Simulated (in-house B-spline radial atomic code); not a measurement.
**Ionising Rn⁷⁺ with different functionals**

Computed with a radial B-spline atomic code at the basis-set limit: scalar-relativistic (spin-free X2C) Hamiltonian, Fermi nucleus of rms radius 5.6915 fm, spin-polarised at highest spin, spherical fractional occupations for the functionals, and exact exchange of hybrids averaged over the configuration. The ionisation energy is the difference of two self-consistent energies, [Xe] 4f14 5d10 6s1 → [Xe] 4f14 5d10, without Breit or QED terms; ε is the level of the shell that loses the electron (its least bound occupied spin orbital). There is no spin-orbit coupling in this Hamiltonian.

| method | rung | ΔSCF (eV) | -ε(6s) (eV) |
| --- | --- | --- | --- |
| PBE0 | global hybrid | 104.74 | 99.99 |
| B3LYP | global hybrid | 105.24 | 100.03 |
| TPSSh | global hybrid | 104.53 | 98.92 |
| M06-2X | global hybrid | 104.89 | 101.95 |
| BHandHLYP | global hybrid | 104.48 | 101.26 |
| r2SCAN0 | global hybrid | 104.37 | 100.11 |
| B97-1 | global hybrid | 104.60 | 99.53 |
| HSE06 | range-separated hybrid | 104.74 | 99.57 |
| wB97X | range-separated hybrid | 104.01 | 102.14 |
| CAM-B3LYP | range-separated hybrid | 105.18 | 101.80 |
| LC-wPBE | range-separated hybrid | 104.80 | 103.07 |

Q: Among the functionals, which spreads more, the ΔSCF values or the orbital energies?

A: The orbital energies: ΔSCF values span about 1.23 eV and the orbital energies 4.15 eV.

Q: How do they compare with the NIST value?

A: NIST lists 102 eV ± 2.1 (tabulated theory, ground level to ground level). Errors run from +2.01 to +3.24 eV; all lie within about twice that uncertainty, so the table can't rank the methods.

Cost: 11 timed runs behind this needed 0.79 to 3 s of wall time each (median 1.1 s), on one thread (processor not recorded).
